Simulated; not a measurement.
**Molecular dynamics of CH9AlN2S**

Input file:

```yaml
crystal:
  periodic: [false, false, false]
  atoms:
    - { symbol: Al, position_ang: [-0.1207, -0.6237, 0.0096] }
    - { symbol: C, position_ang: [-0.1514, 1.6184, -0.469] }
    - { symbol: "N", position_ang: [-1.0073, -0.7576, 1.5396] }
    - { symbol: "N", position_ang: [-0.1921, -1.5196, -1.5152] }
    - { symbol: H, position_ang: [0.9498, 0.85, -0.0933] }
    - { symbol: S, position_ang: [2.4183, -0.0495, 0.4324] }
    - { symbol: H, position_ang: [-0.3208, 2.3205, 0.3416] }
    - { symbol: H, position_ang: [0.2291, 2.15, -1.3354] }
    - { symbol: H, position_ang: [-1.1134, 1.1702, -0.7483] }
    - { symbol: H, position_ang: [-1.7029, -1.4616, 1.7426] }
    - { symbol: H, position_ang: [-0.8071, -0.2596, 2.3968] }
    - { symbol: H, position_ang: [-0.9528, -2.0619, -1.8987] }
    - { symbol: H, position_ang: [0.626, -1.6664, -2.0925] }
    - { symbol: H, position_ang: [2.1454, 0.2908, 1.6899] }
magnetization:
  spin_polarized: true
basis:
  gaussian: { orbitals: STO-3G }
hamiltonian:
  xc: { name: BHLYP }
md:
  timestep: 0.5
  n_steps: 144
  ensemble: nve
  temperature: 300.0
  initial_velocities: maxwell_boltzmann
  seed: 149593
```

Launched with:

```bash
$ dft run input.yaml --threads 1 --pin off --max-ram 2048MiB --backend cpu --events-out ev --progress --plain --runs-dir out
```

It starts from a rough guess of a transition structure, not a stationary point.

Output, in part (one step line in 2, the closing report, with atoms numbered from 0):

```
md step     0: t =     0.00 fs  T =   300.0 K  F+E_penalty+E_count = -21341.00429068 eV  E_kin = 0.465336 eV  conserved = -21340.53895469 eV  (23 SCF iters)
md step     2: t =     1.00 fs  T =   260.1 K  F+E_penalty+E_count = -21340.94243362 eV  E_kin = 0.403496 eV  conserved = -21340.53893806 eV  (28 SCF iters)
md step     4: t =     2.00 fs  T =   212.3 K  F+E_penalty+E_count = -21340.86679196 eV  E_kin = 0.329302 eV  conserved = -21340.53749014 eV  (28 SCF iters)
md step     6: t =     3.00 fs  T =   207.4 K  F+E_penalty+E_count = -21340.85836786 eV  E_kin = 0.321664 eV  conserved = -21340.53670434 eV  (27 SCF iters)
md step     8: t =     4.00 fs  T =   273.5 K  F+E_penalty+E_count = -21340.96211826 eV  E_kin = 0.424281 eV  conserved = -21340.53783757 eV  (27 SCF iters)
md step    10: t =     5.00 fs  T =   369.5 K  F+E_penalty+E_count = -21341.11323269 eV  E_kin = 0.573140 eV  conserved = -21340.54009314 eV  (26 SCF iters)
md step    12: t =     6.00 fs  T =   416.7 K  F+E_penalty+E_count = -21341.18786831 eV  E_kin = 0.646400 eV  conserved = -21340.54146801 eV  (27 SCF iters)
md step    14: t =     7.00 fs  T =   378.5 K  F+E_penalty+E_count = -21341.12732314 eV  E_kin = 0.587125 eV  conserved = -21340.54019833 eV  (26 SCF iters)
md step    16: t =     8.00 fs  T =   322.5 K  F+E_penalty+E_count = -21341.03678451 eV  E_kin = 0.500214 eV  conserved = -21340.53657094 eV  (27 SCF iters)
md step    18: t =     9.00 fs  T =   377.7 K  F+E_penalty+E_count = -21341.12265411 eV  E_kin = 0.585824 eV  conserved = -21340.53682973 eV  (26 SCF iters)
md step    20: t =    10.00 fs  T =   533.1 K  F+E_penalty+E_count = -21341.36771693 eV  E_kin = 0.826937 eV  conserved = -21340.54078015 eV  (27 SCF iters)
md step    22: t =    11.00 fs  T =   657.0 K  F+E_penalty+E_count = -21341.55981449 eV  E_kin = 1.019086 eV  conserved = -21340.54072833 eV  (26 SCF iters)
md step    24: t =    12.00 fs  T =   726.4 K  F+E_penalty+E_count = -21341.66599504 eV  E_kin = 1.126734 eV  conserved = -21340.53926103 eV  (26 SCF iters)
md step    26: t =    13.00 fs  T =   780.2 K  F+E_penalty+E_count = -21341.74945864 eV  E_kin = 1.210175 eV  conserved = -21340.53928377 eV  (26 SCF iters)
md step    28: t =    14.00 fs  T =   821.2 K  F+E_penalty+E_count = -21341.81288562 eV  E_kin = 1.273711 eV  conserved = -21340.53917478 eV  (27 SCF iters)
md step    30: t =    15.00 fs  T =   859.0 K  F+E_penalty+E_count = -21341.87007201 eV  E_kin = 1.332484 eV  conserved = -21340.53758816 eV  (26 SCF iters)
md step    32: t =    16.00 fs  T =   952.6 K  F+E_penalty+E_count = -21342.01389428 eV  E_kin = 1.477669 eV  conserved = -21340.53622576 eV  (26 SCF iters)
md step    34: t =    17.00 fs  T =  1148.3 K  F+E_penalty+E_count = -21342.31878288 eV  E_kin = 1.781107 eV  conserved = -21340.53767558 eV  (25 SCF iters)
md step    36: t =    18.00 fs  T =  1390.1 K  F+E_penalty+E_count = -21342.69835967 eV  E_kin = 2.156227 eV  conserved = -21340.54213310 eV  (25 SCF iters)
md step    38: t =    19.00 fs  T =  1521.8 K  F+E_penalty+E_count = -21342.90692743 eV  E_kin = 2.360465 eV  conserved = -21340.54646266 eV  (25 SCF iters)
md step    40: t =    20.00 fs  T =  1446.6 K  F+E_penalty+E_count = -21342.78403623 eV  E_kin = 2.243843 eV  conserved = -21340.54019333 eV  (26 SCF iters)
md step    42: t =    21.00 fs  T =  1431.4 K  F+E_penalty+E_count = -21342.75221567 eV  E_kin = 2.220266 eV  conserved = -21340.53194926 eV  (26 SCF iters)
md step    44: t =    22.00 fs  T =  1708.3 K  F+E_penalty+E_count = -21343.19369470 eV  E_kin = 2.649752 eV  conserved = -21340.54394250 eV  (26 SCF iters)
md step    46: t =    23.00 fs  T =  1916.6 K  F+E_penalty+E_count = -21343.52037880 eV  E_kin = 2.972822 eV  conserved = -21340.54755701 eV  (26 SCF iters)
md step    48: t =    24.00 fs  T =  1870.9 K  F+E_penalty+E_count = -21343.44373113 eV  E_kin = 2.901924 eV  conserved = -21340.54180712 eV  (26 SCF iters)
md step    50: t =    25.00 fs  T =  1744.1 K  F+E_penalty+E_count = -21343.24258589 eV  E_kin = 2.705244 eV  conserved = -21340.53734173 eV  (26 SCF iters)
md step    52: t =    26.00 fs  T =  1706.6 K  F+E_penalty+E_count = -21343.18403204 eV  E_kin = 2.647213 eV  conserved = -21340.53681928 eV  (26 SCF iters)
md step    54: t =    27.00 fs  T =  1786.6 K  F+E_penalty+E_count = -21343.31032986 eV  E_kin = 2.771281 eV  conserved = -21340.53904922 eV  (25 SCF iters)
md step    56: t =    28.00 fs  T =  1895.7 K  F+E_penalty+E_count = -21343.48419951 eV  E_kin = 2.940508 eV  conserved = -21340.54369199 eV  (25 SCF iters)
md step    58: t =    29.00 fs  T =  1864.4 K  F+E_penalty+E_count = -21343.44004585 eV  E_kin = 2.891945 eV  conserved = -21340.54810042 eV  (26 SCF iters)
md step    60: t =    30.00 fs  T =  1603.8 K  F+E_penalty+E_count = -21343.02726733 eV  E_kin = 2.487637 eV  conserved = -21340.53963073 eV  (26 SCF iters)
md step    62: t =    31.00 fs  T =  1434.8 K  F+E_penalty+E_count = -21342.75903560 eV  E_kin = 2.225499 eV  conserved = -21340.53353660 eV  (25 SCF iters)
md step    64: t =    32.00 fs  T =  1526.1 K  F+E_penalty+E_count = -21342.91316304 eV  E_kin = 2.367113 eV  conserved = -21340.54605030 eV  (25 SCF iters)
md step    66: t =    33.00 fs  T =  1504.5 K  F+E_penalty+E_count = -21342.87889284 eV  E_kin = 2.333715 eV  conserved = -21340.54517777 eV  (26 SCF iters)
md step    68: t =    34.00 fs  T =  1328.6 K  F+E_penalty+E_count = -21342.59954765 eV  E_kin = 2.060819 eV  conserved = -21340.53872837 eV  (25 SCF iters)
md step    70: t =    35.00 fs  T =  1206.5 K  F+E_penalty+E_count = -21342.40810101 eV  E_kin = 1.871489 eV  conserved = -21340.53661180 eV  (26 SCF iters)
md step    72: t =    36.00 fs  T =  1231.5 K  F+E_penalty+E_count = -21342.44730111 eV  E_kin = 1.910212 eV  conserved = -21340.53708894 eV  (25 SCF iters)
md step    74: t =    37.00 fs  T =  1385.5 K  F+E_penalty+E_count = -21342.68841827 eV  E_kin = 2.149082 eV  conserved = -21340.53933664 eV  (24 SCF iters)
md step    76: t =    38.00 fs  T =  1572.6 K  F+E_penalty+E_count = -21342.98348700 eV  E_kin = 2.439255 eV  conserved = -21340.54423172 eV  (25 SCF iters)
md step    78: t =    39.00 fs  T =  1638.5 K  F+E_penalty+E_count = -21343.08578513 eV  E_kin = 2.541490 eV  conserved = -21340.54429531 eV  (26 SCF iters)
md step    80: t =    40.00 fs  T =  1632.6 K  F+E_penalty+E_count = -21343.06837696 eV  E_kin = 2.532284 eV  conserved = -21340.53609313 eV  (25 SCF iters)
md step    82: t =    41.00 fs  T =  1792.4 K  F+E_penalty+E_count = -21343.32213380 eV  E_kin = 2.780247 eV  conserved = -21340.54188673 eV  (25 SCF iters)
md step    84: t =    42.00 fs  T =  1961.2 K  F+E_penalty+E_count = -21343.58771972 eV  E_kin = 3.042027 eV  conserved = -21340.54569228 eV  (24 SCF iters)
md step    86: t =    43.00 fs  T =  1985.1 K  F+E_penalty+E_count = -21343.62035297 eV  E_kin = 3.079111 eV  conserved = -21340.54124218 eV  (25 SCF iters)
md step    88: t =    44.00 fs  T =  1972.3 K  F+E_penalty+E_count = -21343.59975303 eV  E_kin = 3.059268 eV  conserved = -21340.54048493 eV  (25 SCF iters)
md step    90: t =    45.00 fs  T =  1962.8 K  F+E_penalty+E_count = -21343.58482110 eV  E_kin = 3.044525 eV  conserved = -21340.54029617 eV  (25 SCF iters)
md step    92: t =    46.00 fs  T =  1965.1 K  F+E_penalty+E_count = -21343.58711300 eV  E_kin = 3.048148 eV  conserved = -21340.53896451 eV  (26 SCF iters)
md step    94: t =    47.00 fs  T =  2011.2 K  F+E_penalty+E_count = -21343.66026058 eV  E_kin = 3.119674 eV  conserved = -21340.54058698 eV  (24 SCF iters)
md step    96: t =    48.00 fs  T =  2045.3 K  F+E_penalty+E_count = -21343.71589756 eV  E_kin = 3.172433 eV  conserved = -21340.54346448 eV  (25 SCF iters)
md step    98: t =    49.00 fs  T =  1998.9 K  F+E_penalty+E_count = -21343.64082631 eV  E_kin = 3.100582 eV  conserved = -21340.54024477 eV  (25 SCF iters)
md step   100: t =    50.00 fs  T =  1974.0 K  F+E_penalty+E_count = -21343.60204158 eV  E_kin = 3.061836 eV  conserved = -21340.54020599 eV  (25 SCF iters)
md step   102: t =    51.00 fs  T =  1969.7 K  F+E_penalty+E_count = -21343.59971997 eV  E_kin = 3.055288 eV  conserved = -21340.54443212 eV  (25 SCF iters)
md step   104: t =    52.00 fs  T =  1872.8 K  F+E_penalty+E_count = -21343.44547203 eV  E_kin = 2.904924 eV  conserved = -21340.54054765 eV  (25 SCF iters)
md step   106: t =    53.00 fs  T =  1780.2 K  F+E_penalty+E_count = -21343.30098278 eV  E_kin = 2.761354 eV  conserved = -21340.53962834 eV  (25 SCF iters)
md step   108: t =    54.00 fs  T =  1722.5 K  F+E_penalty+E_count = -21343.21404543 eV  E_kin = 2.671831 eV  conserved = -21340.54221462 eV  (27 SCF iters)
md step   110: t =    55.00 fs  T =  1619.6 K  F+E_penalty+E_count = -21343.05297491 eV  E_kin = 2.512261 eV  conserved = -21340.54071385 eV  (27 SCF iters)
md step   112: t =    56.00 fs  T =  1502.2 K  F+E_penalty+E_count = -21342.86930751 eV  E_kin = 2.330045 eV  conserved = -21340.53926299 eV  (27 SCF iters)
md step   114: t =    57.00 fs  T =  1416.1 K  F+E_penalty+E_count = -21342.73673675 eV  E_kin = 2.196479 eV  conserved = -21340.54025773 eV  (27 SCF iters)
md step   116: t =    58.00 fs  T =  1347.5 K  F+E_penalty+E_count = -21342.62944733 eV  E_kin = 2.090104 eV  conserved = -21340.53934300 eV  (27 SCF iters)
md step   118: t =    59.00 fs  T =  1332.3 K  F+E_penalty+E_count = -21342.60588796 eV  E_kin = 2.066600 eV  conserved = -21340.53928790 eV  (27 SCF iters)
md step   120: t =    60.00 fs  T =  1352.7 K  F+E_penalty+E_count = -21342.64316235 eV  E_kin = 2.098230 eV  conserved = -21340.54493197 eV  (27 SCF iters)
md step   122: t =    61.00 fs  T =  1253.6 K  F+E_penalty+E_count = -21342.48674254 eV  E_kin = 1.944491 eV  conserved = -21340.54225113 eV  (29 SCF iters)
md step   124: t =    62.00 fs  T =  1132.7 K  F+E_penalty+E_count = -21342.29285759 eV  E_kin = 1.757016 eV  conserved = -21340.53584167 eV  (29 SCF iters)
md step   126: t =    63.00 fs  T =  1178.5 K  F+E_penalty+E_count = -21342.36890064 eV  E_kin = 1.828049 eV  conserved = -21340.54085196 eV  (29 SCF iters)
md step   128: t =    64.00 fs  T =  1245.8 K  F+E_penalty+E_count = -21342.47586602 eV  E_kin = 1.932324 eV  conserved = -21340.54354162 eV  (29 SCF iters)
md step   130: t =    65.00 fs  T =  1214.8 K  F+E_penalty+E_count = -21342.42517810 eV  E_kin = 1.884227 eV  conserved = -21340.54095133 eV  (29 SCF iters)
md step   132: t =    66.00 fs  T =  1152.7 K  F+E_penalty+E_count = -21342.32690102 eV  E_kin = 1.787980 eV  conserved = -21340.53892104 eV  (29 SCF iters)
md step   134: t =    67.00 fs  T =  1145.0 K  F+E_penalty+E_count = -21342.31327360 eV  E_kin = 1.776021 eV  conserved = -21340.53725232 eV  (29 SCF iters)
md step   136: t =    68.00 fs  T =  1255.6 K  F+E_penalty+E_count = -21342.48554795 eV  E_kin = 1.947540 eV  conserved = -21340.53800801 eV  (29 SCF iters)
md step   138: t =    69.00 fs  T =  1436.2 K  F+E_penalty+E_count = -21342.77264652 eV  E_kin = 2.227680 eV  conserved = -21340.54496688 eV  (28 SCF iters)
md step   140: t =    70.00 fs  T =  1462.3 K  F+E_penalty+E_count = -21342.81479677 eV  E_kin = 2.268150 eV  conserved = -21340.54664726 eV  (29 SCF iters)
md step   142: t =    71.00 fs  T =  1324.5 K  F+E_penalty+E_count = -21342.59024875 eV  E_kin = 2.054485 eV  conserved = -21340.53576325 eV  (29 SCF iters)
md step   144: t =    72.00 fs  T =  1369.9 K  F+E_penalty+E_count = -21342.66142158 eV  E_kin = 2.124864 eV  conserved = -21340.53655745 eV  (27 SCF iters)
Total energy: -21342.66160069 eV, -784.3283472498 hartree
Atom 0 at     0.280145    -1.349979     0.221342 Å, force     1.121407     3.466153     0.272240 eV/Å
Atom 1 at    -0.384382     3.359268    -0.815617 Å, force     6.194923    -0.066914     0.342284 eV/Å
Atom 2 at    -1.021689    -0.896899     1.364990 Å, force     0.404296    -0.238233    -0.091866 eV/Å
Atom 3 at    -0.419345    -1.661507    -1.442078 Å, force     0.662883    -1.515517     0.835449 eV/Å
Atom 4 at     0.561410     3.996436    -0.852725 Å, force    -1.677505    -1.281499     0.119553 eV/Å
Atom 5 at     2.340810    -0.162244     0.479878 Å, force    -3.150793    -2.449189    -1.059132 eV/Å
Atom 6 at    -0.993863     3.726536    -0.108940 Å, force    -2.837669     1.717948     3.307540 eV/Å
Atom 7 at    -0.833141     3.402241    -1.717820 Å, force    -1.915563     0.107171    -3.842905 eV/Å
Atom 8 at    -0.129129     2.342499    -0.577401 Å, force     0.242738    -0.479702     0.076427 eV/Å
Atom 9 at    -1.972786    -0.724086     0.961729 Å, force     0.773453    -0.305454     0.573129 eV/Å
Atom 10 at    -1.025062    -0.629604     2.390837 Å, force     0.221830    -0.403846    -1.696255 eV/Å
Atom 11 at    -1.095264    -2.472672    -1.395599 Å, force    -0.111742     0.685656     0.195832 eV/Å
Atom 12 at     0.266686    -2.086537    -2.117418 Å, force     0.130304     0.621978     0.228633 eV/Å
Atom 13 at     2.143328    -0.032326     1.782613 Å, force    -0.058562     0.141450     0.739071 eV/Å
Dipole moment:    -0.145476    -0.624743     0.242593 e Å
```

The run went to its last step. The conserved energy stayed within 0.65 meV per atom of its start (net change 0.17 meV per atom), so the integration is sound. The system heated up, since it started high on the potential surface and ran downhill. A run of 0.072 ps of so small a system gives no equilibrium averages. The orbitals stay closed-shell, which can raise the energy where a bond breaks towards radicals; this wasn't checked here. Limits of this set-up: minimal basis.

The step under study would form Al1–S6, C2–H5 and break Al1–C2, H5–S6. These pairs go: Al1–S6 2.64 → 2.39 Å, C2–H5 1.39 → 1.14 Å, Al1–C2 2.29 → 4.87 Å, H5–S6 1.80 → 4.72 Å. In the last frame they stand as after the step (other bonds may differ from the relaxed reactants and products). Also parted: Al1–H5 1.82 → 5.46 Å. It ends as AlH5N2S + CH4. Pairs count as bonded within 1.25 times the sum of covalent radii (0.12 Å more for H–H).

Last frame:

```xyz
14
Properties=species:S:1:pos:R:3
Al 0.280 -1.350 0.221
C -0.384 3.359 -0.816
N -1.022 -0.897 1.365
N -0.419 -1.661 -1.442
H 0.561 3.996 -0.853
S 2.341 -0.162 0.480
H -0.994 3.727 -0.109
H -0.833 3.402 -1.718
H -0.129 2.342 -0.577
H -1.973 -0.724 0.962
H -1.025 -0.630 2.391
H -1.095 -2.473 -1.396
H 0.267 -2.087 -2.117
H 2.143 -0.032 1.783
```

Time of the run: 22 min on 1 thread of AMD EPYC (Zen 3), on a shared host, peak memory 0.17 GiB.
